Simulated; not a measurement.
Reaction (ligand exchange at a B–C bond): `CBC1=CB1` + NH₃ → `CBN` + `B1C=C1`

Gas-phase electronic energies from the program, PBE0-D4/def2-TZVP geometries. CBS: MP2 limit from def2 TZ/QZ plus the TZ coupled-cluster correction, frozen cores. This one scheme is used for every species. Functionals use def2-TZVPP. Each species was taken in one conformer, which may not be the lowest.

| level | ΔE (kJ/mol) | difference from CCSD(T)/CBS |
| --- | --- | --- |
| BLYP-D4 | -80.4 | 5.7 |
| B97M-V | -79.1 | 7.0 |
| ωB97X-V | -88.2 | -2.1 |
| BLYP | -84.2 | 1.9 |
| r2SCAN0 | -85.4 | 0.7 |
| BHLYP | -92.6 | -6.5 |
| CCSD/def2-SVP | -106.6 | -20.5 |
| HF/def2-TZVPP | -95.9 | -9.8 |
| CCSD(T)/def2-TZVPP | -88.4 | -2.3 |
| CCSD/CBS(def2) | -87.8 | -1.7 |
| CCSD(T)/CBS | -86.1 | 0 |

Largest T1 diagnostic among the species: 0.012.

From r2SCAN to r2SCAN0 (25 % exact exchange), in def2-TZVPP and without D4, ΔE moves by −4.2 kJ/mol. At CCSD(T), def2-SVP lies −19.4 kJ/mol from the extrapolated value and def2-TZVPP −2.3 kJ/mol.

CCSD(T)/CBS has its own doubt, a few kJ/mol and more with outer-core shells, so smaller differences from it don't rank the levels.

Wall-clock times of runs on species here (4 to 11 atoms): CCSD(T)/def2-SVP single point (4 runs), 0.35 to 4.8 s each; PBE0-D4/def2-TZVP vibrational analysis (4 runs), 7.5 s to 2.8 min each. They ran on 2 threads of various AMD EPYC and Arm Neoverse processors (where recorded). Some hosts were shared, so the times are rough. The program was a development build.
